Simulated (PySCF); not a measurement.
All values below come from PBE0-D3(BJ)/def2-TZVP // PBE0-D3(BJ)/def2-SVP run with PySCF 2.14.0. Gas-phase values, no solvent. 

Reference species (SMILES): `CC1(C)C=Cc2ccccc21` (neutral, multiplicity 1).

```json
{
 "hole reorganisation energy (four-point)": "0.322 eV",
 "LUMO": "-0.77 eV",
 "HOMO–LUMO gap": "5.48 eV",
 "dipole_moment": "0.67 D"
}
```

Changed species: `O=S1(C=Cc2ccccc21)=O` (E = S(=O)(=O); the reference has E = C(C)(C)).

Task: Give the shifts of the hole reorganisation energy (four-point), LUMO, HOMO–LUMO gap and dipole moment.

Result: the hole reorganisation energy (four-point) rises by 0.018 eV, to 0.340 eV; the LUMO drops by 1.48 eV, to -2.25 eV; the HOMO–LUMO gap decreases by 0.36 eV, to 5.12 eV; the dipole moment rises by 4.56 D, to 5.23 D.
